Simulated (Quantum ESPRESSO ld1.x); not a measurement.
The americium ion Am28+, 67 electrons, occupied as [Kr] 4d10 4f14 5s2 5p5 (the NIST ground configuration). Calculated with ld1.x of Quantum ESPRESSO 7.5: scalar-relativistic Kohn-Sham, LDA (Slater exchange, VWN5 correlation), spin-polarised, spherical densities, point nucleus; open shells are filled with parallel spins first.

Normalised radial functions P(r) = r R(r), r in bohr:

```
   r/bohr * 5p down (the largest magnitude, 1.53, reaches the edge; | marks zero)
 0.001157                             *
 0.001507                             *
 0.001946                             *
 0.002534                             |*
   0.0033                             |*
 0.004263                             |*
  0.00555                             | *
 0.007227                             |  *
 0.009336                             |   *
  0.01216                             |    *
  0.01583                             |     *
  0.02045                             |       *
  0.02663                             |       *
  0.03467                             |       *
  0.04479                             |    *
  0.05832                            *|
  0.07594                      *      |
  0.09809                  *          |
   0.1277                    *        |
   0.1663                             |*
   0.2148                             |            *
   0.2797                             |               *
   0.3643                             |  *
   0.4705             *               |
   0.6127  *                          |
   0.7978        *                    |
    1.031                   *         |
    1.342                           * |
    1.747                             *
```

5p down: eigenvalue -896.72 eV, 3 radial nodes at r = 0.0571, 0.163, 0.379 bohr, <r> = 0.643 bohr, 90 % of the charge inside 0.900 bohr.

Timing: the calculation behind this took 0.93 s of wall time on one thread (processor not recorded).
